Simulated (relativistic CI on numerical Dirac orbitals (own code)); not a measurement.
**What each ingredient does to the levels of Mt XXXIII**

Base calculation: Dirac-Coulomb-Breit CI, separate exchange-only KLI orbitals for each configuration, model QED, unscaled Slater integrals.

Configurations in the expansion (outside the closed core [Kr] 4d10 4f14): 5s2 5p6 5d9, 5s2 5p6 5d8 5f, 5s2 5p5 5d10, 5s2 5p6 5d8 6s, 5s2 5p6 5d8 5g, 5s2 5p5 5d9 5f, 5s 5p6 5d10, 5s2 5p6 5d7 5f 6s, 5s2 5p6 5d8 6p, 5s2 5p5 5d9 5g, 5s 5p6 5d9 5f, 5s2 5p6 5d7 6s 6p, 5s2 5p6 5d8 6d, 5s2 5p5 5d9 6s, 5s2 5p6 5d7 6s2, 5s2 5p6 5d6 5f 6s2, 5s2 5p6 5d6 5g 6s2, 5s2 5p5 5d7 5f 6s2. Double excitations out of closed p, d and f shells are left out; levels of such configurations are missing from the list, as are those of other unlisted configurations, and high levels can miss mixing partners.

The lowest level and the first level of each name with at least 55 % of one term (blank where a level has no safe partner in the second run):

```csv
Level,Base (cm⁻¹),Shift (cm⁻¹)
5s2 5p6 5d9 2D_5/2,0,0
5s2 5p6 5d9 2D_3/2,253095,-2
5s2 5p6 5d8 5f 4I°_15/2,1569641,+1543
5s2 5p6 5d8 5f 4H°_13/2,1583265,+1543
5s2 5p6 5d8 5f 4F°_3/2,1736128,+1541
5s2 5p6 5d8 6s 4F_9/2,1757495,+9472
5s2 5p6 5d8 5f 4I°_11/2,1767695,+1543
5s2 5p6 5d8 6s 2F_7/2,1775696,+9469
5s2 5p6 5d8 5f 2K°_13/2,1784152,+1543
5s2 5p6 5d8 5f 2K°_15/2,1842766,+1543
```

At this charge energies of transitions that change n are usually good to better than 1 %, and those within a shell (Δn = 0) to a few per cent.

Q: One thing was changed in a second run, which moved the levels as shown. Which?
A. QED terms removed
B. Breit term removed
C. configuration mixing switched off
D. P86 correlation estimate
E. only the first 3 configurations

A: D. P86 correlation estimate. A correlation estimate moves all levels of a configuration together before mixing; mixed levels move by a weighted share.

LS names give the leading component of a level, which can be under half, so a name can repeat, a term be missing and a line seem to break the LS rules.

Time and hardware: two timed runs behind this took 4.6 s of wall time each, on one thread of Arm Neoverse N1. The hosts were shared, so the times are rough.
